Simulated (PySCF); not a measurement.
Gas-phase reaction: Br2 + 2 C2F5 ⇌ 2 CF3Br + C2F4

Energies from PySCF, thermal terms from the rigid-rotor harmonic-oscillator model, ideal gas at 1 bar. † marks an energy on the PBE0/def2-TZVP geometry and frequencies; other levels use their own. MP2 and CCSD(T) freeze the core. 6-31G* has spherical d functions here. Open shells (unrestricted): C2F5 (multiplicity 2); the rest are closed-shell singlets. B3LYP is the form with VWN-RPA correlation. Br: all electrons, no relativistic terms. C2F5: computed as isolated molecules; such fragments, hydroxides, amides, oligomers or adducts are transient or little studied in the gas. MP2 isn't extrapolated to the basis-set limit; its ΔH°(298 K) is -208.4 kJ in def2-SVP and -232.9 kJ in def2-TZVPP. CCSD(T) isn't extrapolated to the basis-set limit. The harmonic model lacks anharmonicity and excited electronic states, which grow with temperature; levels with a mode under 35 cm⁻¹ are left out. Internal rotation in C2F5 is treated as a harmonic vibration of one conformer, which makes the entropy rough.

ΔH° and ΔS° at 298 K: B3LYP/6-31G* -186 kJ, -35 J/K; CCSD(T)/def2-SVP† -192 kJ, -32 J/K; HF/6-31G* -64 kJ, -35 J/K; MP2/def2-SVP† -208 kJ, -32 J/K; MP2/def2-TZVPP† -233 kJ, -32 J/K.

Question: With the heat capacities included, give log10 K (1 bar) at 600, 800, 1400, 1800, 2000 K from B3LYP/6-31G*, CCSD(T)/def2-SVP†, HF/6-31G*, MP2/def2-SVP†, MP2/def2-TZVPP†.

Answer: 
```tsv
T (K)	B3LYP/6-31G*	CCSD(T)/def2-SVP†	HF/6-31G*	MP2/def2-SVP†	MP2/def2-TZVPP†
600	14.3	15.0	3.8	16.4	18.5
800	10.2	10.8	2.3	11.8	13.4
1400	4.9	5.3	0.4	5.9	6.8
1800	3.3	3.7	-0.1	4.1	4.9
2000	2.8	3.1	-0.3	3.5	4.2
```
